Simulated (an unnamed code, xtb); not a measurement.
One start, two levels: C5H10Si, drawn as C=C1C[Si@H]1CC.

```xyz
16

C     -1.3369    -1.9204     0.6893
Si     1.1121     0.1136     0.5603
C     -0.1297    -1.4014     0.4938
C      0.5952     1.3452    -0.7552
C      1.2855    -1.5323     0.0558
C     -0.8027     1.8841    -0.4809
H     -1.5244    -2.9618     0.4527
H     -2.1345    -1.3012     1.0844
H      1.1912     0.5293     1.9680
H      0.6157     0.8487    -1.7482
H      1.3212     2.1852    -0.7607
H      1.3808    -1.6861    -1.0388
H      1.8838    -2.1739     0.7348
H     -1.5473     1.0603    -0.5037
H     -0.8367     2.3852     0.5101
H     -1.0732     2.6254    -1.2619
```
Charge 0, spin multiplicity 1.

With GFN2-xTB (xtb 6.7.1) the first stationary point (minimum) lies 22.8 kcal/mol below the start; the intended bonds are there; point group C1.

Q: What does B3LYP (VWN5)/def2-TZVP, restricted in the unnamed code give from the same start?

A: The same connectivity: the first stationary point (minimum) lies 22.8 kcal/mol below the start; the intended bonds are there; point group C1.
Distances (Å): C1–C3 1.323, C1–H7 1.088, C1–H8 1.085, Si2–C3 1.823, Si2–C4 1.878, Si2–C5 1.873, Si2–H9 1.480, C3–C5 1.523, C4–C6 1.537, C4–H10 1.094, C4–H11 1.095, C5–H12 1.089, C5–H13 1.089, C6–H14 1.092 (the first ones only); angles (°): C3–C1–H7 122.0, C3–C1–H8 121.7, H7–C1–H8 116.4, C3–Si2–C4 122.2, C3–Si2–C5 48.7, C3–Si2–H9 118.1, C4–Si2–C5 121.7, C4–Si2–H9 113.6, C5–Si2–H9 117.6, C1–C3–Si2 157.0, C1–C3–C5 135.6, Si2–C3–C5 67.4, Si2–C4–C6 114.5, Si2–C4–H10 107.6 (the first ones only). B3LYP (VWN5): Another start of this set ends 41.0 kcal/mol lower at this level (C[SiH]1CC=CC1; Cs). Bonds are judged by distance (1.2 times the sum of covalent radii, 1.32 for bridging hydrogen, 1.5 where pieces are held stiffly; atoms across a flat four-ring of two O, N, S or halogen bridges, and doubly bridged s-block atoms, are not joined).
